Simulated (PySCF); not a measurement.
How methods differ on the excitation energy of At²⁺

At²⁺ [Xe] 4f14 5d10 6s2 6p3 (4S) → At²⁺ [Xe] 4f14 5d10 6s1 6p3 6d1 (6D), as a difference of total energies. All numbers are calculated (PySCF 2.14, scalar relativity through the core potential, in aug-cc-pwCVTZ-PP with ECP60MDF). Correlated levels: valence: 5s2 5p6 5d10 frozen; valence and next inner shell: nothing frozen outside the core potential. The calculations carry no spin-orbit coupling.

```tsv
method	excitation energy (cm⁻¹)
UHF	184250
LDA	208670
PBE	204120
PBE0	201480
r2SCAN	201530
wB97X-V	204440
LC-wPBE	201980
M06-L	204470
M06	206790
MP2 (valence)	192200
SCS-MP2 (valence)	194910
MP2 (valence and next inner shell)	205250
SCS-MP2 (valence and next inner shell)	205290
```

Spin-orbit coupling is strong in these open shells (close to jj coupling). The scalar numbers leave it out and a first-order estimate fails, so it can dominate the gap to the real levels.

The promoted electron is Rydberg-like, and one or two diffuse shells describe it only roughly, which tends to raise the upper state.
